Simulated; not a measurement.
Reaction (formal exchange of groups at a C–O bond): `OCC[SiH3]` + `O[SiH3]` → `O[SiH2]CC[SiH3]` + H₂O

Calculated with an electronic-structure code (gas phase, PBE0-D4/def2-TZVP geometries, no zero-point term in ΔE). CBS: MP2 limit from def2 TZ/QZ plus the TZ coupled-cluster correction, frozen cores. This one scheme is used for every species. One conformer a species, not always the lowest.

`OCC[SiH3]`:

```xyz
12

O    -1.013    2.050    0.474
C    -0.362    0.814    0.699
C    -0.122    0.151   -0.636
Si    0.733   -1.515   -0.522
H    -1.166    2.475    1.321
H    -0.979    0.163    1.335
H     0.594    0.969    1.218
H     0.483    0.812   -1.266
H    -1.079    0.017   -1.152
H    -0.081   -2.473    0.277
H     0.929   -2.080   -1.883
H     2.063   -1.383    0.134
```

`O[SiH3]`:

Z-matrix (Å, degrees):
```
Si
O 1 1.648
H 1 1.489 2 111.7
H 1 1.489 2 111.7 3 120.9
H 1 1.481 2 105.9 3 -119.6
H 2 0.957 1 117.9 3 -60.5
```

`O[SiH2]CC[SiH3]`:

Cartesian coordinates in Å:
```
O 0.518 -0.552 2.221
Si -0.248 -1.475 1.088
C 0.211 -1.022 -0.671
C -0.365 0.296 -1.205
Si 0.271 1.864 -0.391
H 0.276 0.375 2.270
H 0.175 -2.869 1.368
H -1.730 -1.358 1.226
H -0.131 -1.857 -1.297
H 1.305 -1.024 -0.745
H -0.151 0.397 -2.276
H -1.457 0.299 -1.120
H -0.229 3.062 -1.117
H 1.758 1.891 -0.371
H -0.205 1.973 1.021
```

H₂O:

Z-matrix (Å, degrees):
```
O
H 1 0.960
H 1 0.960 2 105.1
```

```json
{"species": "`OCC[SiH3]`", "SCS-MP2/def2-TZVPP energy (Eh)": "-444.98499"}
{"species": "`O[SiH3]`", "SCS-MP2/def2-TZVPP energy (Eh)": "-366.59311"}
{"species": "`O[SiH2]CC[SiH3]`", "SCS-MP2/def2-TZVPP energy (Eh)": "-735.28602"}
{"species": "H₂O", "SCS-MP2/def2-TZVPP energy (Eh)": "-76.32077"}
```

Problem. Work out ΔE.

Solution. ΔE = (-735.28602) + (-76.32077) − (-444.98499) − (-366.59311) = -0.02869 Eh = -75.3 kJ/mol. CCSD(T)/CBS gives -83.5 kJ/mol.

Largest T1 diagnostic among the species: 0.011.

The D4 term adds −13.9 kJ/mol with B3LYP and −7.9 kJ/mol with PBE0; it sums over pairs of atoms, weighted by their polarisabilities, and B3LYP, whose exchange is more repulsive, gets the larger term. In def2-TZVPP, CCSD(T) changes the Hartree–Fock value by −26.7 kJ/mol (the triples alone add −3.1 kJ/mol) and MP2 changes it by −33.7 kJ/mol.

B3LYP here is the variant with VWN-RPA as its local correlation; programs differ in this.

Wall-clock times of runs on species here (3 to 15 atoms): PBE0-D4/def2-TZVPP single point (4 runs), 0.2 to 2.8 s each on 2 to 4 threads, plus one NVIDIA H100 GPU for one of the runs; PBE0-D4/def2-TZVP relaxation (4 runs), 0.8 to 26 s each on 2 to 4 threads, plus one NVIDIA H100 GPU for one of the runs; CCSD(T)/def2-TZVPP single point (4 runs), 0.3 to 87 s each on 2 to 4 threads, plus one NVIDIA H100 GPU for one of the runs; PBE0-D4/def2-TZVP vibrational analysis (4 runs), 0.8 s to 2.1 min each on 2 to 4 threads, plus one NVIDIA H100 GPU for one of the runs. They ran on AMD EPYC 7R13 or Arm Neoverse V2 (where recorded). Some hosts and some GPUs were shared, and the program was a development build.
